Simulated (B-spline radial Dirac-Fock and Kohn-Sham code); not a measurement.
## Elastic and transport cross sections of lawrencium for electrons

Method: relativistic (Dirac) partial waves in the static field of the Dirac-Fock atom with Furness-McCarthy exchange, without polarisation or absorption potentials. Computed with an atomic code on a B-spline grid. Below a few hundred eV the neglected polarisation potential matters, most of all at small angles. σ_tr1 and σ_tr2 weight the cross section with 1 − P₁ and 1 − P₂ of cos θ; "backward" is the share scattered beyond 90°.

| energy (eV) | σ (a₀²) | σ_tr1 (a₀²) | σ_tr2 (a₀²) | σ/σ_tr1 | backward (%) |
| --- | --- | --- | --- | --- | --- |
| 50 | 65.3 | 11.5 | 18.0 | 5.68 | 5.9 |
| 60.5 | 60.8 | 9.57 | 13.3 | 6.36 | 5.8 |
| 66.5 | 58.3 | 9.08 | 11.5 | 6.42 | 6.1 |
| 96.8 | 46.9 | 9.99 | 8.67 | 4.70 | 10 |
| 100 | 45.8 | 10.2 | 8.77 | 4.48 | 11 |
| 139 | 33.3 | 12.0 | 10.7 | 2.78 | 17 |
| 165 | 26.7 | 10.8 | 10.2 | 2.47 | 20 |
| 188 | 22.9 | 9.08 | 8.90 | 2.52 | 19 |
| 190 | 22.6 | 8.93 | 8.79 | 2.53 | 19 |
| 200 | ? | ? | ? | ? | ? |
| 231 | 19.5 | 6.48 | 6.92 | 3.01 | 15 |
| 276 | 18.4 | 5.04 | 5.98 | 3.64 | 10 |
| 300 | 18.1 | 4.62 | 5.78 | 3.92 | 8.9 |
| 301 | 18.1 | 4.61 | 5.77 | 3.93 | 8.9 |
| 376 | 17.7 | 4.02 | 5.54 | 4.41 | 7.4 |
| 426 | 17.5 | 3.86 | 5.41 | 4.52 | 7.8 |
| 450 | 17.3 | 3.81 | 5.34 | 4.55 | 8.1 |
| 500 | 17.0 | 3.72 | 5.14 | 4.57 | 8.8 |
| 543 | 16.7 | 3.64 | 4.94 | 4.58 | 9.4 |
| 747 | 15.1 | 3.27 | 3.95 | 4.62 | 10 |

Question: Fill in the row for 200 eV.

Answer: σ = 21.5 a₀², σ_tr1 = 8.23 a₀², σ_tr2 = 8.24 a₀², σ/σ_tr1 = 2.62, backward 18 %. The ratio σ/σ_tr1 is roughly the number of elastic collisions that randomise the direction.
